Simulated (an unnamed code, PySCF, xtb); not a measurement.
Pulling on the C2–H3 bond in CH4MgO (SMILES [CH3][Mg][OH]) (multiplicity 1 held, fragments rigid). Energies count from the point at 1.093 Å.
Geometry at that point (charge 0, multiplicity 1):
```xyz
7

Mg     0.0124    -0.0817     0.0586
C     -0.2428     1.5945    -1.1443
H     -1.0267     2.2490    -0.7549
H     -0.5240     1.3151    -2.1628
H      0.6757     2.1836    -1.2072
O      0.2295    -1.5076     1.0820
H      0.3461    -2.2730     1.6312
```

R- and RO- levels are restricted; in cc, def2 and unpolarised 6-31G sets they are followed outwards from rest. U- levels take the lowest unrestricted solution at each point, which mixes spins at long bonds. Active spaces are followed from a long bond inwards. Levels need not reach the same state.

Cores are frozen in the correlated methods. Rows in 3-21G, 6-31G* carry no dispersion term and start afresh at each structure (6-31G* with six Cartesian d functions). MP2/6-31G* freezes PySCF's default core, which is smaller on s-block atoms.

Codes used: the unnamed code with Gaussian orbitals; PySCF for 3-21G rows, 6-31G* rows; xtb for the GFN methods. Values without a source in brackets are computed. The GFN methods have no spin term and hold the electronic entropy of 300 K.

```
level                                   energy at R = 3.497 Å (kcal/mol)
--------------------------------------  --------------------------------
GFN2-xTB                                                          127.61
R-HF/3-21G                                                        187.89
U-B3LYP/def2-TZVPP                                                111.06
R-MP2/6-31G*                                                         [?]
R-CCSD/def2-TZVPP                                                 123.91
U-CCSD/def2-TZVPP                                                 110.27
R-CCSD(T)/def2-TZVPP                                               93.86
CASSCF(2,2)/def2-TZVPP                                               [?]
FIC-MRCISD+Q on CASSCF(2,2)/def2-TZVPP                            110.13
```

At this length restricted coupled cluster breaks down: beside FIC-MRCISD+Q, R-CCSD ends too high and R-CCSD(T) too low, which is a failure of the method and not the bond's true energy.

Q: Fill in the missing entries.

A: 
- R-MP2/6-31G*, energy at R = 3.497 Å (kcal/mol): 148.00
- CASSCF(2,2)/def2-TZVPP, energy at R = 3.497 Å (kcal/mol): 97.06

Doubts at one or more of the structures used: a restricted determinant that unrestricted orbitals would lower (R-HF/3-21G, R-MP2/6-31G*, R-CCSD/def2-TZVPP, R-CCSD(T)/def2-TZVPP); a spin-contaminated determinant (U-B3LYP/def2-TZVPP, U-CCSD/def2-TZVPP); other coupled-cluster roots lie near (R-CCSD/def2-TZVPP, R-CCSD(T)/def2-TZVPP); T1 above 0.05 (R-CCSD/def2-TZVPP, R-CCSD(T)/def2-TZVPP).
